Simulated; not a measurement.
(MeBe-mu-OMe)2 (C₄H₁₂Be₂O₂). The state is a singlet with charge 0. Geometry PBE-D4/def2-SVP; atoms count from 1.

```xyz
20

Be    0.570    0.749    0.659
Be   -0.585   -0.750   -0.649
C     1.447    1.869    1.593
C     0.500   -1.849    1.674
C    -1.385   -1.884   -1.634
C    -0.566    1.863   -1.631
O     0.224   -0.821    0.745
O    -0.251    0.824   -0.727
H     2.246    2.374    1.004
H     0.803    2.689    1.984
H     1.950    1.419    2.478
H     0.689   -2.806    1.146
H     1.397   -1.590    2.274
H    -0.355   -1.997    2.370
H    -0.662   -2.522   -2.194
H    -2.046   -1.424   -2.400
H    -2.018   -2.592   -1.053
H    -1.568    2.293   -1.410
H    -0.574    1.480   -2.673
H     0.186    2.675   -1.556
```

Another isomer (singlet) lies 0.59 eV lower at PBE0-D4/def2-TZVP; other spin states weren't run for this one.

Estimate the Mulliken populations from the PBE0/def2-TZVP orbitals of the program.


| atom | charge (e) |
| --- | --- |
| Be1 | 0.02 |
| Be2 | 0.03 |
| C3 | -0.44 |
| C4 | -0.25 |
| C5 | -0.44 |
| C6 | -0.25 |
| O7 | -0.08 |
| O8 | -0.08 |
| H9 | 0.12 |
| H10 | 0.12 |
| H11 | 0.11 |
| H12 | 0.13 |
| H13 | 0.13 |
| H14 | 0.13 |
| H15 | 0.12 |
| H16 | 0.11 |
| H17 | 0.12 |
| H18 | 0.13 |
| H19 | 0.13 |
| H20 | 0.14 |
Mulliken values and Mayer orders depend strongly on the basis.

And the Mayer bond orders between bonded heavy atoms (over 0.3)?

Be1–C3 0.88 (1.70 Å); Be1–O7 0.84 (1.61 Å); Be1–O8 0.83 (1.61 Å); Be2–C5 0.89 (1.70 Å); Be2–O7 0.83 (1.61 Å); Be2–O8 0.83 (1.61 Å); C4–O7 0.94 (1.41 Å); C6–O8 0.94 (1.41 Å).
